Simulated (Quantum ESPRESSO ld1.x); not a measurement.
Problem. The table gives one normalised radial function P(r) = r R(r) of Pa66+ in [Ar] 3d7 (r in bohr). Method: scalar-relativistic Kohn-Sham, LDA (Slater exchange, VWN5 correlation), spin-polarised, spherical densities, point nucleus; open shells are filled with parallel spins first (spin-orbit coupling, left out, can overturn this in heavy ions); computed with ld1.x of Quantum ESPRESSO 7.5.

| r | P |
|---|---|
| 0.001452 | 0.7129 |
| 0.001802 | 0.8040 |
| 0.002236 | 0.8969 |
| 0.002776 | 0.9867 |
| 0.003445 | 1.0658 |
| 0.004275 | 1.1233 |
| 0.005306 | 1.1450 |
| 0.006586 | 1.1125 |
| 0.008173 | 1.0047 |
| 0.01006 | 0.8097 |
| 0.01249 | 0.4961 |
| 0.0155 | 0.0658 |
| 0.01924 | -0.4598 |
| 0.02388 | -1.0202 |
| 0.02963 | -1.5060 |
| 0.03678 | -1.7633 |
| 0.04565 | -1.6261 |
| 0.05665 | -0.9851 |
| 0.07031 | 0.1203 |
| 0.08726 | 1.4357 |
| 0.1083 | 2.5306 |
| 0.1333 | 2.9844 |
| 0.1655 | 2.6866 |
| 0.2054 | 1.8495 |
| 0.2549 | 0.9504 |
| 0.3164 | 0.3476 |
| 0.3926 | 0.0846 |
| 0.4873 | 0.0125 |

Which n and l does it have? It may be an empty orbital.

Solution. n = 3, l = 0: the number of nodes gives n - l - 1 = 2, the rise at small r (about r^(l+1), flatter next to the nucleus through relativity) gives l, and the extent must fit the shell. The curve is that of 3s down; the table hardly tells the two spins apart. 3s down: eigenvalue -9462.0 eV, 2 radial nodes at r = 0.0160, 0.0689 bohr, <r> = 0.146 bohr, 90 % of the charge inside 0.213 bohr.

The run behind this took 0.66 s on one thread (processor not recorded).
